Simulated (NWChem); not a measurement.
|  | SMILES | formula | geometry optimised at |
|---|---|---|---|
| A | [Se](I)Br | SeIBr | PBE0/def2-SVP |
| B | C([SiH](N)Cl)=C | C2H6ClNSi | B3LYP/6-31G* (spherical d) |
| C | [CH3][Ag]<-[NH3] | CH6AgN | PBE0/def2-SVP |
| D | [In]([F])([OH])[Br] | InHOBrF | PBE-D3(BJ)/def2-SVP |

Rank by dipole moment, lowest first, as NWChem gives it at B97-D/def2-SVP; def2 core potentials past Kr. Flexible species stand in one conformer each, which need not be the lowest.

A (0.55 D), D (1.13 D), B (1.96 D), C (6.08 D)
